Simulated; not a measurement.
C₇H₇, charge +1, singlet, at a GFN2-xTB geometry (a state made from the parent by changing its charge); R2SCAN/6-31G* in the program.

Input for the program:
Input:
```yaml
crystal:
  periodic: [false, false, false]
  atoms:
    - {symbol: C, position_ang: [2.30568446, -0.18865821, 0.13656519]}
    - {symbol: C, position_ang: [0.81824653, -0.06151433, 0.05191609]}
    - {symbol: C, position_ang: [0.21688631, 1.18866724, -0.00318613]}
    - {symbol: C, position_ang: [-1.18860959, 1.34119294, -0.08926102]}
    - {symbol: C, position_ang: [-1.73139022, 0.13989875, -0.10564639]}
    - {symbol: C, position_ang: [-1.38516625, -1.13397187, -0.06419041]}
    - {symbol: C, position_ang: [0.02335585, -1.20311481, 0.02106662]}
    - {symbol: H, position_ang: [2.69063443, -0.63797570, -0.77785743]}
    - {symbol: H, position_ang: [2.77990310, 0.77774649, 0.27219905]}
    - {symbol: H, position_ang: [2.58491984, -0.83776798, 0.96362105]}
    - {symbol: H, position_ang: [0.79345558, 2.10312363, 0.01662329]}
    - {symbol: H, position_ang: [-1.65430724, 2.30984961, -0.13117355]}
    - {symbol: H, position_ang: [-2.00156267, -2.01517283, -0.08769711]}
    - {symbol: H, position_ang: [0.45291422, -2.19480151, 0.06070089]}
basis:
  gaussian:
    orbitals: 6-31G*
    final_grid: {core_spheres: 14, valence_spheres: 28, degree: 59}
hamiltonian:
  xc: r2scan
total_charge: 1
```

It wrote (shortened):

```
Functional definition: r2SCAN
1449 factors; their error is unknown
mean field evaluation 1: about -7344.8403 eV, gradient 7.3e1 eV
mean field evaluation 2: about -7282.2529 eV, gradient 1.5e2 eV
mean field evaluation 4: about -7358.2507 eV, gradient 6.6e0 eV
mean field evaluation 8: about -7358.3714 eV, gradient 2.0e-1 eV
mean field evaluation 16: about -7358.2540 eV, gradient 2.9e-2 eV
mean field -7358.25401616 eV, -270.4108474903 hartree, gradient 5.4e-6 eV, S^2 0.000000; 0 other end points of the search recorded, 0 dependent functions left out
reference -7358.25402328 eV, -270.4108477519 hartree; 24, 24 occupied and 95, 95 virtual orbitals, 1449 factors
Total energy: -7358.25402328 eV, -270.4108477519 hartree
```
